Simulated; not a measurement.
Calculated with an electronic-structure code (gas phase, PBE0-D4/def2-TZVP geometries, no zero-point term in ΔE). CCSD(T)/CBS adds triple-zeta CCSD(T) − MP2 to the extrapolated MP2 energy (def2 sets, frozen cores). DFT in def2-TZVPP. def2 core potentials past Kr. For In outer-core shells are correlated without core-valence functions, which leaves a few kJ/mol of doubt a bond. Each species was taken in one conformer, which may not be the lowest.

`[AlH2][CH2][InH2]` + `N=C(N)O` → `N=C(O)[NH][AlH2]` + `[CH3][InH2]`  (ligand exchange at the Al–C bond)

CCSD(T)/CBS gives -0.89 eV.

Q: Another level gave -0.93 eV. Which?
A. PBE-D4/def2-TZVPP
B. SCS-MP2/def2-TZVPP
C. HF/def2-TZVPP
D. r2SCAN-D4/def2-TZVPP

A: B. SCS-MP2/def2-TZVPP -0.93, r2SCAN-D4 -0.88, PBE-D4 -0.84, HF/def2-TZVPP -0.97 eV.

Largest T1 diagnostic among the species: 0.014.

In def2-TZVPP, CCSD(T) changes the Hartree–Fock value by +0.06 eV (the triples alone add +0.01 eV) and MP2 changes it by +0.07 eV.

CCSD(T)/CBS has its own doubt, a few kJ/mol and more with outer-core shells, so smaller differences from it don't rank the levels.

Wall-clock times of runs on species here (7 to 10 atoms): PBE-D4/def2-TZVPP single point (4 runs), 1.8 to 2.9 s each on 2 to 4 threads; PBE0-D4/def2-TZVP vibrational analysis (3 runs), 64 s to 1.8 min each on 2 threads. They ran on AMD EPYC 7R13 or Arm Neoverse V2 (where recorded). Some hosts were shared, so the times are rough. The program was a development build.
